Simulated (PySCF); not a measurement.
# Computed properties of C3H5N2, SMILES c1c[nH][nH+]c1, charge +1

C₃H₅N₂, SMILES c1c[nH][nH+]c1, charge +1. The structure is a stationary point at TPSSh-D3(BJ)/def2-SVP. The isomer is the one that the SMILES or the coordinates give; other isomers of the formula were not compared. The values are those of a single conformer. All values are computed for the isolated molecule unless a solvent is named; none is compared with measurement here.

**Structure.** The optimised structure has C2v symmetry. All 24 harmonic modes at TPSSh-D3(BJ)/def2-SVP (PySCF) are real, so it is a minimum. With heavy atoms numbered as in [cH:1]1[cH:2][nH:3][nH+:4][cH:5]1, the shortest bond between them is N3–N4 at 1.344 Å and the longest C1–C2 at 1.395 Å.

**Vibrations.** The strongest infrared lines (harmonic, unscaled, degenerate partners summed) lie at 3587 cm⁻¹ (368 km/mol, H 92 %), 580 cm⁻¹ (203 km/mol, H 70 %, N 19 %, C 10 %), 3575 cm⁻¹ (153 km/mol, H 92 %). The softest mode is at 483 cm⁻¹ and the zero-point energy is 52.9 kcal/mol.

**Electronic structure.** HF/def2-TZVP (PySCF) places the frontier levels at -15.63 and -2.42 eV, a gap of 13.21 eV and a mean polarisability of 40.3 bohr³. PBE/def2-TZVP (PySCF) at the same geometry gives -12.33 and -7.22 eV, so its gap is 8.10 eV narrower. An orbital gap is neither the optical nor the fundamental gap.

**Excitations.** TDDFT-M06-2X/def2-SVPD (PySCF) has S1 at 6.47 eV (192 nm, f = 0.149, bright); the most intense of the 10 singlets computed lies at 8.93 eV (f = 0.29). T1 (TDA) is at 4.82 eV. TDDFT-PBE/def2-SVPD (PySCF) puts S1 at 6.21 eV. No vertical singlet excitation falls in the visible range (under 3.1 eV).

**NMR.** GIAO shifts at KT2/pcSseg-1 (PySCF) (non-relativistic, atoms alike by connectivity averaged): ¹³C from 111.7 to 134.5 ppm against TMS; ¹H from 7.8 to 10.1 ppm against TMS.

**Solvation.** SMD-ωB97X/def2-SVP (PySCF) gives -64.1 kcal/mol in water, -65.8 kcal/mol in N,N-dimethylformamide, -38.7 kcal/mol in benzene (1 M in both phases, gas-phase geometry); of these solvents N,N-dimethylformamide holds the molecule best.
